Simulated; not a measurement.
Reactions of CH4BClOS, SMILES `COB(S)Cl`.

Program: an electronic-structure code. Geometries: PBE0-D4/def2-TZVP. ΔE: electronic, gas phase. CCSD(T)/CBS adds triple-zeta CCSD(T) − MP2 to the extrapolated MP2 energy (def2 sets, frozen cores). Small cases extrapolate CCSD(T) itself. Functionals use def2-TZVPP. def2 core potentials past Kr. For Ga, Ti, Y outer-core shells are correlated without core-valence functions, which leaves a few kJ/mol of doubt a bond. Scalar relativity is left out up to krypton. One conformer a species, not always the lowest.

| reaction | MP2/CBS(def2) (kJ/mol) | PBE0-D4 (kJ/mol) | HF/CBS(def2) (kJ/mol) | ωB97X-V (kJ/mol) | CCSD(T)/CBS(def2) (kJ/mol) |
| --- | --- | --- | --- | --- | --- |
| `COB(S)Cl` + NH₃ → `NB(S)Cl` + CH₃OH | 23 | 19 | 20 | 22 | 23 |
| `COB(S)Cl` + `[OH][GaH][SH]` → `C[O][GaH][SH]` + `OB(S)Cl` | 10 | 6 | 9 | 8 | 9 |
| `COB(S)Cl` + `[F][Ti]([F])([F])[F]` → `COB(F)Cl` + `[F][Ti]([F])([F])[SH]` | 6 | 8 | 0 | 16 | 3 |
| `COB(S)Cl` + `CC#C[SiH2]Cl` → `CC#CB(S)Cl` + `CO[SiH2]Cl` | 10 | 13 | 13 | 15 | 13 |
| `COB(S)Cl` + `[CH3][Y]([OH])[F]` → `C[O][Y]([CH3])[F]` + `OB(S)Cl` | 5 | -1 | 0 | 3 | 4 |
| `COB(S)Cl` + `F[SiH]1CC1` → `COBS` + `F[Si@H]1C[C@@H]1Cl` | 156 | 151 | 150 | 150 | 151 |
| `COB(S)Cl` + `CC(C)N` → `COB(N)S` + `CC(C)Cl` | -24 | -24 | -27 | -23 | -24 |
| `COB(S)Cl` + `B[SiH](C)Cl` → `COB(Cl)Cl` + `B[SiH](C)S` | 27 | 25 | 28 | 26 | 26 |
| `COB(S)Cl` + `CBS` → `COBCl` + `CB(S)S` | -10 | -8 | -7 | -7 | -9 |
| `COB(S)Cl` + `OC(O)O[SiH3]` → `COB(S)O[SiH3]` + `OC(O)Cl` | -18 | -16 | -21 | -15 | -19 |

Largest T1 diagnostic: 0.025, for `[F][Ti]([F])([F])[SH]`.

Extrapolated directly: `COB(S)Cl` + NH₃ → `NB(S)Cl` + CH₃OH.

Wall-clock times of runs on species here (4 to 13 atoms): PBE0-D4/def2-TZVPP single point (30 runs), 0.46 to 17 s each on 2 to 4 threads, plus one NVIDIA H100 GPU for one of the runs; PBE0-D4/def2-TZVP vibrational analysis (23 runs), 7.5 s to 5.8 min each on 2 to 4 threads. They ran on various AMD EPYC, Arm Neoverse and Intel Xeon processors (where recorded). Some hosts and some GPUs were shared with other jobs. The program was a development build.
